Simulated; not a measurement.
Values are calculated unless marked as measured or tabulated.
Species: Cf XXXVIII. Configuration: [Kr] 4d10 4f14 5s1 (the NIST ground configuration). Level of theory: Dirac Kohn-Sham, LB94 model potential, spin-unpolarised, spherical densities, finite nucleus; Fermi nuclear charge, rms radius 5.84 fm (estimated from 0.836 A^(1/3) + 0.57 fm) (a radial shooting solver on a logarithmic mesh with Libxc functionals).

Radial electron density D(r) = 4 pi r^2 rho(r):

r (bohr)  D(r) (e/bohr)
0.000973          31.51
0.001257          42.81
0.001624          57.15
0.002097          74.63
0.002709          94.79
0.0035            116.2
0.004557          137.0
0.005886          151.9
0.007604          158.1
0.009822          153.9
0.01269           143.4
0.01639           136.7
0.02117           145.1
0.02735           169.2
0.03533           190.0
0.04563           184.5
0.05895           160.5
0.07614           158.5
0.09836           182.9
0.1271            176.3
0.1641            131.4
0.212             120.0
0.2761            131.9
0.3566            96.26
0.4606            40.00
0.595             9.823
0.7686            1.422
0.9929          0.09121
1.283          0.001623

D(r) has 4 maxima, at r = 0.00779, 0.0383, 0.109, 0.267 bohr, and minima at 0.0165, 0.0681, 0.196 bohr, inside which lie 2.11, 10.85, 30.73 electrons.

The calculation behind this took 0.17 s of wall time on one thread (processor not recorded).
